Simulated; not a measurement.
**Nudged elastic band run: CH6BFO**

Input:

```yaml
crystal:
  periodic: [false, false, false]
  atoms:
    - { symbol: B, position_ang: [-0.110642, -0.44428, -0.377421] }
    - { symbol: F, position_ang: [0.108742, -0.088751, 0.916602] }
    - { symbol: O, position_ang: [0.952444, -0.898686, -1.107005] }
    - { symbol: H, position_ang: [1.763327, -0.900816, -0.558146] }
    - { symbol: C, position_ang: [-1.548054, -0.336268, -0.999032] }
    - { symbol: H, position_ang: [-2.249706, -1.005745, -0.469075] }
    - { symbol: H, position_ang: [-1.951994, 0.684749, -0.880254] }
    - { symbol: H, position_ang: [-1.562727, -0.597862, -2.067987] }
    - { symbol: H, position_ang: [0.535196, 2.935932, 1.94452] }
    - { symbol: H, position_ang: [0.419713, 2.225326, 1.731396] }
basis:
  gaussian: { orbitals: "6-31G*" }
hamiltonian:
  xc: pbe
neb:
  order_check: false
  images: 7
  f_tol: 0.03
  max_iterations: 60
  final_atoms:
    - { symbol: B, position_ang: [0.16370808, 0.38346793, -0.47370137] }
    - { symbol: F, position_ang: [-0.34512149, 0.70288484, 2.14663219] }
    - { symbol: O, position_ang: [1.29287588, -0.38087545, -0.4820757] }
    - { symbol: H, position_ang: [1.08623837, -1.30604237, -0.72692194] }
    - { symbol: C, position_ang: [-1.28305444, -0.09587652, -0.85497047] }
    - { symbol: H, position_ang: [-1.35598494, -1.15487378, -1.16275605] }
    - { symbol: H, position_ang: [-1.94041865, 0.05180466, 0.02188501] }
    - { symbol: H, position_ang: [-1.70356994, 0.52885963, -1.66496636] }
    - { symbol: H, position_ang: [0.38676966, 1.55123057, -0.18658256] }
    - { symbol: H, position_ang: [0.05485649, 1.29301948, 1.51705524] }
  initial_path:
    images:
      - { positions_ang: [[-0.110642, -0.44428, -0.377421], [0.108742, -0.088751, 0.916602], [0.952444, -0.898686, -1.107005], [1.763327, -0.900816, -0.558146], [-1.548054, -0.336268, -0.999032], [-2.249706, -1.005745, -0.469075], [-1.951994, 0.684749, -0.880254], [-1.562727, -0.597862, -2.067987], [0.535196, 2.935932, 1.94452], [0.419713, 2.225326, 1.731396]] }
      - { positions_ang: [[-0.08304505, -0.32950945, -0.28006504], [0.09043411, -0.00973655, 1.10446178], [1.01559888, -0.70136239, -1.00751246], [1.69171948, -0.94594895, -0.60520674], [-1.51159318, -0.26416779, -0.93837966], [-2.18255933, -0.98566965, -0.45185034], [-1.95822235, 0.73362478, -0.79897392], [-1.47771201, -0.48388033, -2.01292059], [0.42962055, 2.57021089, 1.53243911], [0.34205789, 1.99003846, 1.59160586]] }
      - { positions_ang: [[-0.05544809, -0.2147389, -0.18270907], [0.07212621, 0.0692779, 1.29232155], [1.07875376, -0.50403878, -0.90801991], [1.62011197, -0.9910819, -0.65226747], [-1.47513237, -0.19206759, -0.87772733], [-2.11541266, -0.9655943, -0.43462569], [-1.9644507, 0.78250055, -0.71769385], [-1.39269701, -0.36989866, -1.95785418], [0.3240451, 2.20448977, 1.12035823], [0.26440278, 1.75475091, 1.45181572]] }
      - { positions_ang: [[-0.02785114, -0.09996834, -0.08535311], [0.05381832, 0.14829235, 1.48018133], [1.14190864, -0.30671518, -0.80852737], [1.54850445, -1.03621485, -0.69932821], [-1.43867155, -0.11996738, -0.81707499], [-2.04826598, -0.94551895, -0.41740103], [-1.97067905, 0.83137633, -0.63641377], [-1.30768202, -0.25591699, -1.90278777], [0.21846966, 1.83876866, 0.70827734], [0.18674767, 1.51946337, 1.31202558]] }
      - { positions_ang: [[-0.00025419, 0.01480221, 0.01200286], [0.03551043, 0.22730679, 1.66804111], [1.20506352, -0.10939157, -0.70903482], [1.47689694, -1.0813478, -0.74638895], [-1.40221073, -0.04786718, -0.75642265], [-1.98111931, -0.9254436, -0.40017638], [-1.97690739, 0.8802521, -0.5551337], [-1.22266703, -0.14193532, -1.84772135], [0.11289421, 1.47304755, 0.29619645], [0.10909256, 1.28417582, 1.17223544]] }
      - { positions_ang: [[0.04073638, 0.10696864, -0.1094232], [-0.05964755, 0.34620131, 1.78768888], [1.22701661, -0.17726254, -0.65229504], [1.3792323, -1.13752144, -0.7415222], [-1.37242166, -0.05986951, -0.78105961], [-1.82483572, -0.98280114, -0.59082129], [-1.96778521, 0.67314024, -0.41087902], [-1.34289276, 0.02576341, -1.80203261], [0.18136307, 1.49259331, 0.1755017], [0.09553354, 1.28638673, 1.25844039]] }
      - { positions_ang: [[0.08172694, 0.19913507, -0.23084926], [-0.15480553, 0.46509582, 1.90733665], [1.2489697, -0.24513351, -0.59555526], [1.28156765, -1.19369508, -0.73665545], [-1.34263259, -0.07187185, -0.80569656], [-1.66855213, -1.04015869, -0.78146621], [-1.95866302, 0.46602838, -0.26662434], [-1.46311848, 0.19346215, -1.75634386], [0.24983193, 1.51213906, 0.05480695], [0.08197452, 1.28859765, 1.34464534]] }
      - { positions_ang: [[0.12271751, 0.2913015, -0.35227531], [-0.24996351, 0.58399033, 2.02698442], [1.27092279, -0.31300448, -0.53881548], [1.18390301, -1.24986873, -0.7317887], [-1.31284351, -0.08387419, -0.83033352], [-1.51226854, -1.09751623, -0.97211113], [-1.94954084, 0.25891652, -0.12236967], [-1.58334421, 0.36116089, -1.71065511], [0.31830079, 1.53168482, -0.06588781], [0.0684155, 1.29080856, 1.43085029]] }
      - { positions_ang: [[0.16370808, 0.38346793, -0.47370137], [-0.34512149, 0.70288484, 2.14663219], [1.29287588, -0.38087545, -0.4820757], [1.08623837, -1.30604237, -0.72692194], [-1.28305444, -0.09587652, -0.85497047], [-1.35598494, -1.15487378, -1.16275605], [-1.94041865, 0.05180466, 0.02188501], [-1.70356994, 0.52885963, -1.66496636], [0.38676966, 1.55123057, -0.18658256], [0.05485649, 1.29301948, 1.51705524]] }
```

Launched with:

```bash
$ dft run input.yaml --threads 1 --pin off --max-ram 2048MiB --backend cpu --events-out ev --progress --plain --runs-dir out
```

Output, in part (warnings, iteration lines, the closing report on the highest movable image, with atoms numbered from 0):

```
NEB end point (image 0): max|allowed force component| = 8.789e-3 eV/Å (the criterion of neb.relax_end_points is 1.000e-2)
NEB end point (image 8): max|allowed force component| = 1.630e-2 eV/Å (the criterion of neb.relax_end_points is 1.000e-2)
NEB iter   1: max|band force component| = 1.571e1 eV/Å  barrier→ = 3.7121 eV  barrier← = 2.0582 eV  Δτ_max = 0.2000 Å  (231 SCF iters)
NEB iter   2: max|band force component| = 2.495e0 eV/Å  barrier→ = 2.6251 eV  barrier← = 0.9711 eV  Δτ_max = 0.2000 Å  (232 SCF iters)
NEB iter   3: max|band force component| = 1.224e0 eV/Å  barrier→ = 2.3826 eV  barrier← = 0.7286 eV  Δτ_max = 0.1951 Å  (205 SCF iters)
NEB iter   4: max|band force component| = 2.152e0 eV/Å  barrier→ = 2.2088 eV  barrier← = 0.5548 eV  Δτ_max = 0.1005 Å  (220 SCF iters)
NEB iter   5: max|band force component| = 1.544e0 eV/Å  barrier→ = 2.1010 eV  barrier← = 0.4470 eV  Δτ_max = 0.1009 Å  (196 SCF iters)
NEB iter   6: max|band force component| = 6.577e-1 eV/Å  barrier→ = 1.9742 eV  barrier← = 0.3202 eV  Δτ_max = 0.1996 Å  (196 SCF iters)
NEB iter   7: max|band force component| = 7.169e-1 eV/Å  barrier→ = 1.8907 eV  barrier← = 0.2367 eV  Δτ_max = 0.1986 Å  (203 SCF iters)
NEB iter   8: max|band force component| = 7.200e-1 eV/Å  barrier→ = 1.8535 eV  barrier← = 0.1995 eV  Δτ_max = 0.1001 Å  (209 SCF iters)
NEB iter   9: max|band force component| = 4.743e-1 eV/Å  barrier→ = 1.7630 eV  barrier← = 0.1090 eV  CI = image 5  Δτ_max = 0.1000 Å  (198 SCF iters)
NEB iter  10: max|band force component| = 4.525e-1 eV/Å  barrier→ = 1.8397 eV  barrier← = 0.1857 eV  CI = image 5  Δτ_max = 0.1009 Å  (199 SCF iters)
NEB iter  11: max|band force component| = 7.033e-1 eV/Å  barrier→ = 1.9909 eV  barrier← = 0.3369 eV  CI = image 5  Δτ_max = 0.0502 Å  (203 SCF iters)
NEB iter  12: max|band force component| = 8.022e-1 eV/Å  barrier→ = 2.0285 eV  barrier← = 0.3745 eV  CI = image 5  Δτ_max = 0.0501 Å  (197 SCF iters)
NEB iter  13: max|band force component| = 8.499e-1 eV/Å  barrier→ = 2.0483 eV  barrier← = 0.3944 eV  CI = image 5  Δτ_max = 0.0998 Å  (200 SCF iters)
NEB iter  14: max|band force component| = 7.459e-1 eV/Å  barrier→ = 2.0989 eV  barrier← = 0.4450 eV  CI = image 5  Δτ_max = 0.1985 Å  (195 SCF iters)
NEB iter  15: max|band force component| = 8.249e-1 eV/Å  barrier→ = 2.1418 eV  barrier← = 0.4878 eV  CI = image 5  Δτ_max = 0.1984 Å  (186 SCF iters)
NEB iter  16: max|band force component| = 9.342e-1 eV/Å  barrier→ = 2.1659 eV  barrier← = 0.5119 eV  CI = image 5  Δτ_max = 0.1985 Å  (189 SCF iters)
NEB iter  17: max|band force component| = 7.669e-1 eV/Å  barrier→ = 2.2002 eV  barrier← = 0.5462 eV  CI = image 5  Δτ_max = 0.1403 Å  (189 SCF iters)
NEB iter  18: max|band force component| = 6.744e-1 eV/Å  barrier→ = 2.2198 eV  barrier← = 0.5658 eV  CI = image 5  Δτ_max = 0.1797 Å  (195 SCF iters)
NEB iter  19: max|band force component| = 4.093e-1 eV/Å  barrier→ = 2.2268 eV  barrier← = 0.5728 eV  CI = image 5  Δτ_max = 0.0854 Å  (197 SCF iters)
NEB iter  20: max|band force component| = 2.032e-1 eV/Å  barrier→ = 2.2338 eV  barrier← = 0.5798 eV  CI = image 5  Δτ_max = 0.0922 Å  (200 SCF iters)
NEB iter  21: max|band force component| = 2.202e-1 eV/Å  barrier→ = 2.2351 eV  barrier← = 0.5811 eV  CI = image 5  Δτ_max = 0.0461 Å  (201 SCF iters)
NEB iter  22: max|band force component| = 1.567e-1 eV/Å  barrier→ = 2.2328 eV  barrier← = 0.5788 eV  CI = image 5  Δτ_max = 0.0461 Å  (201 SCF iters)
NEB iter  23: max|band force component| = 7.330e-2 eV/Å  barrier→ = 2.2312 eV  barrier← = 0.5772 eV  CI = image 5  Δτ_max = 0.0925 Å  (199 SCF iters)
NEB iter  24: max|band force component| = 9.443e-2 eV/Å  barrier→ = 2.2310 eV  barrier← = 0.5770 eV  CI = image 5  Δτ_max = 0.0465 Å  (204 SCF iters)
NEB iter  25: max|band force component| = 5.227e-2 eV/Å  barrier→ = 2.2309 eV  barrier← = 0.5769 eV  CI = image 5  Δτ_max = 0.0465 Å  (197 SCF iters)
NEB iter  26: max|band force component| = 3.056e-2 eV/Å  barrier→ = 2.2308 eV  barrier← = 0.5768 eV  CI = image 5  Δτ_max = 0.0465 Å  (189 SCF iters)
NEB iter  27: max|band force component| = 2.518e-2 eV/Å  barrier→ = 2.2308 eV  barrier← = 0.5768 eV  CI = image 5  Δτ_max = 0.0000 Å  (356 SCF iters)
Total energy: -6567.51526726 eV, -241.3517344500 hartree
Atom 0 at     0.045275     0.304598    -0.019293 Å, force    -0.007127    -0.007062     0.006696 eV/Å
Atom 1 at     0.048167    -0.390999     1.545920 Å, force     0.000371     0.000576    -0.005761 eV/Å
Atom 2 at     1.296108     0.164605    -0.591098 Å, force     0.002346    -0.000681    -0.003420 eV/Å
Atom 3 at     1.244111    -0.400156    -1.384639 Å, force     0.002059    -0.000200     0.000401 eV/Å
Atom 4 at    -1.334089    -0.024208    -0.714443 Å, force     0.001446    -0.000167     0.000794 eV/Å
Atom 5 at    -2.195879     0.166383    -0.054191 Å, force    -0.001080    -0.000156    -0.000127 eV/Å
Atom 6 at    -1.476265     0.575584    -1.631430 Å, force    -0.000327     0.001450    -0.000670 eV/Å
Atom 7 at    -1.379950    -1.090226    -1.006417 Å, force    -0.000151    -0.001561    -0.001696 eV/Å
Atom 8 at     0.039880     1.489355     0.620730 Å, force     0.000901     0.004399     0.000690 eV/Å
Atom 9 at     0.068943     0.778662     1.368457 Å, force     0.001561     0.003404     0.003093 eV/Å
Dipole moment:    -0.153979     0.028334    -0.276108 e Å
```

It converged. The profile has 2 maxima (images 5, 7) with wells between them (image 6): this band takes more than one step, which may be the mechanism or a detour left from its start path. Neighbouring images differ by up to 1.9 eV, so the band resolves the path poorly. A vibrational analysis at the climbing image gives one clearly imaginary mode, 904i cm⁻¹: a first-order saddle point. The orbitals stay closed-shell, which can raise the energy where a bond breaks towards radicals; this wasn't checked here.

Final band (atoms are numbered from 1 in the order of the input):

```
image  path coordinate (Å)  energy (kcal/mol)  B1–F2 (Å)  H9–H10 (Å)  B1–H9 (Å)
    0                 0.00                0.0       1.36        0.75       4.15
    1                 1.15                0.3       1.36        0.75       3.83
    2                 2.30                0.7       1.36        0.75       3.51
    3                 3.44                7.7       1.36        0.75       2.53
    4                 4.59                8.2       1.36        0.75       2.30
    5                 5.74               51.4       1.71        1.03       1.35
    6                 7.33               38.1       2.71        1.77       1.22
    7                 8.92               39.1       2.59        1.79       1.22
    8                10.51               38.1       2.69        1.75       1.22
```

Run time: 6.1 min on 1 thread of Arm Neoverse V1 (shared host), peak memory 0.12 GiB.
